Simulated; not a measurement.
S III, configuration [Ne] 3s2 3p2.

Calculated with a radial shooting solver on a logarithmic mesh with Libxc functionals: scalar-relativistic Kohn-Sham, exchange-only r2SCAN, spin-polarised, spherical densities, finite nucleus; open shells are filled with parallel spins first; meta-GGA in the generalised Kohn-Sham scheme; Fermi nuclear charge, rms radius 3.2611 fm.

Energy parts (hartree):
| part | energy |
|---|---|
| total | -397.45572 |
| kinetic | 399.49902 |
| electron-nucleus | -936.12115 |
| Hartree | 163.60223 |
| exchange | -24.43583 |

Orbitals (lengths in bohr, moments of r in powers of bohr):
orbital,occ.,eigenvalue (hartree),<r^2>,<1/r>
1s up,1,-89.87543,0.01264,15.66
1s down,1,-89.85730,0.01263,15.66
2s up,1,-8.88415,0.2701,3.084
2s down,1,-8.87135,0.2696,3.082
2p up,3,-6.77232,0.2432,2.964
2p down,3,-6.74908,0.2425,2.963
3s up,1,-1.50592,2.884,0.8598
3s down,1,-1.34477,2.942,0.8558
3p up,2,-1.05472,3.592,0.7609
3p down,0,-0.90262,3.717,0.7517

The highest occupied level is 3p up at -28.700 eV. The electron density at the nucleus is 2955 e/bohr^3 (large components only).

Timing: the run behind this took 0.14 s on one thread (processor not recorded).
